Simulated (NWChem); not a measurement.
```json
[
 {"": "A", "SMILES": "[Br][Ba][Br]", "formula": "BaBr2", "geometry optimised at": "PBE0/def2-SVP"},
 {"": "B", "SMILES": "[OH][Al]([GeH3])[Cl]", "formula": "AlGeH4OCl", "geometry optimised at": "PBE-D3(BJ)/def2-SVP"},
 {"": "C", "SMILES": "Cl[Si@@H]1CCO1", "formula": "C2H5ClOSi", "geometry optimised at": "PBE-D3(BJ)/def2-SVP"},
 {"": "D", "SMILES": "[OH][Al]([Cl])[Cl]", "formula": "AlHOCl2", "geometry optimised at": "PBE-D3(BJ)/def2-SVP"}
]
```

### Question
Rank by dipole moment, lowest first, as NWChem gives it at LDA (Slater exchange, PW92)/def2-SVP; def2 core potentials past Kr. Flexible species stand in one conformer each, which need not be the lowest.

### Answer
B (0.85 D), D (1.89 D), C (2.34 D), A (6.14 D)
